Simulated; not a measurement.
Nudged elastic band run: CH$_{3}$BFNS

The input (input.yaml):

```yaml
crystal:
  periodic: [false, false, false]
  atoms:
    - { symbol: B, position_ang: [-0.066614, 1.812536, 0.178933] }
    - { symbol: "N", position_ang: [-0.011756, 0.464385, -0.087298] }
    - { symbol: C, position_ang: [0.039231, -0.758739, -0.291489] }
    - { symbol: F, position_ang: [0.042097, -1.290075, -1.544742] }
    - { symbol: S, position_ang: [0.115106, -2.001976, 0.981572] }
    - { symbol: H, position_ang: [-1.145117, 2.338565, 0.31068] }
    - { symbol: H, position_ang: [0.965251, 2.431766, 0.27326] }
    - { symbol: H, position_ang: [0.154004, -3.053562, 0.123083] }
basis:
  gaussian: { orbitals: "6-31G*" }
hamiltonian:
  xc: pbe
  dispersion: d4
neb:
  order_check: false
  images: 5
  f_tol: 0.05
  max_iterations: 60
  initial_path: idpp
  final_atoms:
    - { symbol: B, position_ang: [-0.05486266, 1.58941084, 0.25977068] }
    - { symbol: "N", position_ang: [-0.0065298, 0.30342456, -0.22687626] }
    - { symbol: C, position_ang: [0.03697673, -0.8542626, -0.67207607] }
    - { symbol: F, position_ang: [0.02462494, -1.12950325, -2.00198088] }
    - { symbol: S, position_ang: [0.12252401, -2.40237243, 0.2049692] }
    - { symbol: H, position_ang: [-1.1303155, 2.08648489, 0.49145755] }
    - { symbol: H, position_ang: [0.97999095, 2.18041418, 0.45259174] }
    - { symbol: H, position_ang: [0.11979334, -1.83069618, 1.43614305] }
```

Command:

```bash
$ dft run input.yaml --threads 1 --pin off --max-ram 2048MiB --backend cpu --events-out ev --progress --plain --runs-dir out
```

Output, in part (warnings, iteration lines, the closing report on the highest movable image, with atoms numbered from 0):

```
NEB end point (image 0): max|allowed force component| = 3.626e-3 eV/Å (the criterion of neb.relax_end_points is 1.000e-2)
NEB end point (image 6): max|allowed force component| = 6.043e-3 eV/Å (the criterion of neb.relax_end_points is 1.000e-2)
NEB iter   1: max|band force component| = 5.651e-1 eV/Å  barrier→ = 0.2640 eV  barrier← = 0.2855 eV  Δτ_max = 0.1948 Å  (197 SCF iters)
NEB iter   2: max|band force component| = 1.649e0 eV/Å  barrier→ = 0.3129 eV  barrier← = 0.3345 eV  Δτ_max = 0.1007 Å  (163 SCF iters)
NEB iter   3: max|band force component| = 4.098e-1 eV/Å  barrier→ = 0.2251 eV  barrier← = 0.2467 eV  CI = image 3  Δτ_max = 0.0347 Å  (167 SCF iters)
NEB iter   4: max|band force component| = 1.616e-1 eV/Å  barrier→ = 0.2233 eV  barrier← = 0.2449 eV  CI = image 3  Δτ_max = 0.0232 Å  (149 SCF iters)
NEB iter   5: max|band force component| = 1.215e-1 eV/Å  barrier→ = 0.2226 eV  barrier← = 0.2441 eV  CI = image 3  Δτ_max = 0.0205 Å  (152 SCF iters)
NEB iter   6: max|band force component| = 1.224e-1 eV/Å  barrier→ = 0.2225 eV  barrier← = 0.2441 eV  CI = image 3  Δτ_max = 0.0092 Å  (153 SCF iters)
NEB iter   7: max|band force component| = 1.033e-1 eV/Å  barrier→ = 0.2225 eV  barrier← = 0.2441 eV  CI = image 3  Δτ_max = 0.0103 Å  (155 SCF iters)
NEB iter   8: max|band force component| = 6.621e-2 eV/Å  barrier→ = 0.2224 eV  barrier← = 0.2440 eV  CI = image 3  Δτ_max = 0.0103 Å  (152 SCF iters)
NEB iter   9: max|band force component| = 5.481e-2 eV/Å  barrier→ = 0.2224 eV  barrier← = 0.2439 eV  CI = image 3  Δτ_max = 0.0103 Å  (152 SCF iters)
NEB iter  10: max|band force component| = 3.793e-2 eV/Å  barrier→ = 0.2223 eV  barrier← = 0.2439 eV  CI = image 3  Δτ_max = 0.0000 Å  (299 SCF iters)
Total energy: -16792.22926150 eV, -617.1030431783 hartree
Atom 0 at     0.202703     1.681974     0.197387 Å, force     0.009209     0.002962    -0.007600 eV/Å
Atom 1 at    -0.101804     0.385549    -0.131604 Å, force    -0.011083    -0.007345    -0.008114 eV/Å
Atom 2 at    -0.373127    -0.788758    -0.431698 Å, force    -0.006788     0.010102     0.031080 eV/Å
Atom 3 at    -0.679919    -1.142170    -1.704291 Å, force     0.003119    -0.002725    -0.014538 eV/Å
Atom 4 at    -0.474061    -2.185241     0.712296 Å, force     0.010203     0.005872    -0.009270 eV/Å
Atom 5 at    -0.692925     2.427470     0.507675 Å, force     0.002105    -0.004670     0.002567 eV/Å
Atom 6 at     1.357105     2.030968     0.166555 Å, force    -0.003737    -0.001189     0.002977 eV/Å
Atom 7 at     0.854231    -2.466892     0.627679 Å, force    -0.003027    -0.003009     0.002899 eV/Å
Dipole moment:     0.194377    -0.197421     0.052446 e Å
```

The run converged. A vibrational analysis at the climbing image gives one clearly imaginary mode, 293i cm⁻¹: a first-order saddle point.

Final band (atoms are numbered from 1 in the order of the input):

| image | path coordinate (Å) | energy (eV) | dihedral F4–C3–S5–H8 (°) |
| --- | --- | --- | --- |
| 0 | 0.00 | 0.000 | 0 |
| 1 | 0.56 | 0.034 | 30 |
| 2 | 1.13 | 0.144 | 61 |
| 3 | 1.69 | 0.222 | 95 |
| 4 | 2.18 | 0.154 | 127 |
| 5 | 2.67 | 0.027 | 157 |
| 6 | 3.15 | -0.022 | 180 |

Run time: 2 min on 1 thread of Arm Neoverse V2 (shared host), peak memory 0.12 GiB.
